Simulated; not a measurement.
All-electron atom: Bh8+ in [Rn] 5f13.

All-electron calculation, non-relativistic Kohn-Sham, LDA (Slater exchange, Perdew-Wang correlation), spin-unpolarised, spherical densities, point nucleus; relativity is left out, which matters for an element this heavy. Program: a radial shooting solver on a logarithmic mesh with Libxc functionals.

Energy parts (hartree):
| part | energy |
|---|---|
| total | -36711.6252 |
| kinetic | 36703.2665 |
| electron-nucleus | -86681.9282 |
| Hartree | 13808.7481 |
| exchange-correlation | -541.7116 |

Orbitals (lengths in bohr, moments of r in powers of bohr; r(max) is where P^2 peaks):
orbital  occ.  eigenvalue (hartree)    r(max)
1s          2             -5053.544  0.009383
2s          2             -907.3749   0.05056
2p          6             -882.6250   0.03904
3s          2             -243.4848    0.1354
3p          6             -230.9206    0.1264
3d         10             -207.3607   0.09785
4s          2             -69.59239    0.2896
4p          6             -63.47620    0.2851
4d         10             -51.96776    0.2710
4f         14             -35.77433    0.2231
5s          2             -19.19501    0.5717
5p          6             -16.58367    0.5820
5d         10             -11.86513    0.6048
5f         13              -5.95398    0.6594
6s          2              -5.96209     1.161
6p          6              -5.09066     1.232

The highest occupied level is 6p at -138.52 eV. Summed over all electrons, <r^2> = 35.15 bohr^2, which gives a Langevin (diamagnetic) susceptibility term of -27.8 x 10^-6 cm^3/mol.

The run behind this needed 0.18 s of wall time on one thread (processor not recorded).
